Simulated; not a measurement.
Reaction (redistribution): `[NH2][Zn][B](F)Cl` + `O[SiH2]OCF` → `[NH2][Zn][O]CF` + `O[SiH2]B(F)Cl`

Gas-phase electronic energies from the program, PBE0-D4/def2-TZVP geometries. CCSD(T)/CBS adds triple-zeta CCSD(T) − MP2 to the extrapolated MP2 energy (def2 sets, frozen cores). Functionals use def2-TZVPP. Scalar relativity is left out up to krypton. One conformer a species, not always the lowest.

`[NH2][Zn][B](F)Cl`:

Cartesian coordinates in Å:
```
N 0.549 1.703 -0.873
Zn 0.082 0.179 -0.013
B -0.382 -1.593 0.904
F -0.202 -1.825 2.191
Cl -1.077 -2.936 -0.013
H 0.242 1.919 -1.808
H 0.788 2.553 -0.389
```

`O[SiH2]OCF`:

```xyz
10

O    -0.377    0.961   -1.659
Si   -1.035    0.559   -0.211
O    -0.255   -0.724    0.481
C     1.089   -0.790    0.758
F     1.418    0.094    1.759
H    -0.517    0.369   -2.399
H    -2.427    0.077   -0.346
H    -0.916    1.775    0.615
H     1.699   -0.525   -0.114
H     1.321   -1.795    1.116
```

`[NH2][Zn][O]CF`:

Z-matrix (Å, degrees):
```
C
F 1 1.428
O 1 1.343 2 109.0
H 1 1.098 2 104.8 3 -121.5
H 1 1.098 2 105.0 3 121.3
Zn 3 1.808 1 112.3 2 -2.5
N 6 1.812 3 171.4 1 149.2
H 7 1.011 6 115.9 3 73.6
H 7 1.011 6 114.7 3 -160.0
```

`O[SiH2]B(F)Cl`:

Z-matrix (Å, degrees):
```
Si
B 1 2.032
O 1 1.647 2 110.3
H 1 1.484 2 111.0 3 119.4
H 1 1.491 2 107.8 3 -122.3
Cl 2 1.763 1 119.7 3 11.0
F 2 1.315 1 123.5 3 -170.2
H 3 0.959 1 116.8 2 -24.8
```

```json
{"level": "r2SCAN", "ΔE (kJ/mol)": "69.0"}
{"level": "SCS-MP2/def2-QZVPP", "ΔE (kJ/mol)": "71.2"}
```

What does CCSD(T)/CBS give? (Estimate.)

Computed: +67.6 kJ/mol. The listed levels differ from it by 1.4, 3.6 kJ/mol.

Largest T1 diagnostic among the species: 0.015.

CCSD(T)/CBS has its own doubt, a few kJ/mol, so smaller differences from it don't rank the levels.

Wall times of runs on species here (7 to 10 atoms): PBE0-D4/def2-TZVPP single point (4 runs), 3.5 to 4.4 s each on 2 to 4 threads; MP2/def2-QZVPP single point (2 runs), 25 to 27 s each on 2 to 4 threads; PBE0-D4/def2-TZVP vibrational analysis (3 runs), 53 s to 2.8 min each on 2 to 4 threads, plus one NVIDIA H100 GPU for one of the runs; CCSD(T)/def2-TZVPP single point (2 runs), 2.6 to 3.5 min each on 2 to 4 threads. They ran on various AMD EPYC and Arm Neoverse processors. The hosts and some GPUs were shared with other jobs. The program was a development build.
